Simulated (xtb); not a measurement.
xtb input (GFN2-xTB):

```bash
xtb mol.xyz --gfn 2 --sp --chrg 0 --uhf 1
```
mol.xyz:
```
7

C      1.49155745     0.01377381    -0.10229575
C      0.01839655     0.00088164    -0.00965541
F     -0.51882705    -1.03682039    -0.68398781
F     -0.40977552    -0.10954708     1.27536646
F     -0.52624769     1.13363991    -0.49994126
H      2.01375806     0.95104948     0.00390204
H      2.02017020    -0.92443409    -0.15513163
```

End of the output:

```
         :::::::::::::::::::::::::::::::::::::::::::::::::::::
         ::                     SUMMARY                     ::
         :::::::::::::::::::::::::::::::::::::::::::::::::::::
         :: total energy             -19.413472329814 Eh    ::
         :: gradient norm              0.014824151338 Eh/a0 ::
         :: HOMO-LUMO gap             11.766410260908 eV    ::
         ::.................................................::
         :: SCC energy               -19.498095081754 Eh    ::
         :: -> isotropic ES            0.043003219666 Eh    ::
         :: -> anisotropic ES          0.000912676389 Eh    ::
         :: -> anisotropic XC         -0.014119412238 Eh    ::
         :: -> dispersion             -0.002512288772 Eh    ::
         :: repulsion energy           0.084622751940 Eh    ::
         :: add. restraining           0.000000000000 Eh    ::
         :: total charge              -0.000000000000 e     ::
         :::::::::::::::::::::::::::::::::::::::::::::::::::::

           -------------------------------------------------
          |                Property Printout                |
           -------------------------------------------------

    * Orbital Energies and Occupations

         #    Occupation            Energy/Eh            Energy/eV
      -------------------------------------------------------------
         1        2.0000           -0.8847727             -24.0759
       ...           ...                  ...                  ...
         4        2.0000           -0.7016136             -19.0919
         5        2.0000           -0.6529847             -17.7686
         6        2.0000           -0.6290918             -17.1185
         7        2.0000           -0.6280756             -17.0908
         8        2.0000           -0.5950077             -16.1910
         9        2.0000           -0.5555223             -15.1165
        10        2.0000           -0.5529486             -15.0465
        11        2.0000           -0.5415970             -14.7376
        12        2.0000           -0.5401710             -14.6988
        13        2.0000           -0.5395057             -14.6807
        14        2.0000           -0.5333582             -14.5134
        15        2.0000           -0.5107328             -13.8977
        16        1.0000           -0.4117567             -11.2045 (HOMO)
        17                          0.0206509               0.5619 (LUMO)
Note: The following floating-point exceptions are signalling: IEEE_UNDERFLOW_FLAG IEEE_DENORMAL
normal termination of xtb
        18                          0.0224100               0.6098
        19                          0.0557427               1.5168
        20                          0.1009112               2.7459
        21                          0.1812706               4.9326
        22                          0.2809814               7.6459
      -------------------------------------------------------------
                  HL-Gap            0.4324076 Eh           11.7664 eV
             Fermi-level           -0.3283988 Eh           -8.9362 eV

     #   Z          covCN         q      C6AA      α(0)
     1   6 C        2.836    -0.114    30.884     9.107
     2   6 C        3.329     0.492    17.299     6.602
     3   9 F        0.789    -0.199    11.222     3.957
     4   9 F        0.789    -0.201    11.250     3.962
     5   9 F        0.789    -0.199    11.222     3.957
     6   1 H        0.926     0.110     1.693     2.035
     7   1 H        0.926     0.110     1.693     2.035

 Mol. C6AA /au·bohr⁶  :        491.320618
 Mol. C8AA /au·bohr⁸  :      10399.588438
 Mol. α(0) /au        :         31.654907

Wiberg/Mayer (AO) data.
largest (>0.10) Wiberg bond orders for each atom

 ---------------------------------------------------------------------------
     #   Z sym  total        # sym  WBO       # sym  WBO       # sym  WBO
 ---------------------------------------------------------------------------
     1   6 C    3.088 --     2 C    1.023     7 H    0.973     6 H    0.973
     2   6 C    3.847 --     1 C    1.023     5 F    0.947     3 F    0.947
                             4 F    0.924
     3   9 F    1.079 --     2 C    0.947
     4   9 F    1.078 --     2 C    0.924
     5   9 F    1.079 --     2 C    0.947
     6   1 H    0.988 --     1 C    0.973
     7   1 H    0.988 --     1 C    0.973
 ---------------------------------------------------------------------------

Topologies differ in total number of bonds
Writing topology from bond orders to xtbtopo.mol

molecular dipole:
                 x           y           z       tot (Debye)
 q only:        1.086       0.009      -0.059
   full:        1.165       0.008      -0.046       2.964
molecular quadrupole (traceless):
                xx          xy          yy          xz          yz          zz
 q only:        3.126       0.030      -1.050      -0.182       0.087      -2.076
  q+dip:        4.120       0.034      -0.804      -0.205       0.214      -3.316
   full:        3.625       0.030      -1.074      -0.159       0.126      -2.552

           -------------------------------------------------
          | TOTAL ENERGY              -19.413472329814 Eh   |
          | GRADIENT NORM               0.014824151338 Eh/α |
          | HOMO-LUMO GAP              11.766410260908 eV   |
           -------------------------------------------------

------------------------------------------------------------------------
------------------------------------------------------------------------
 total:
 SCF:
```
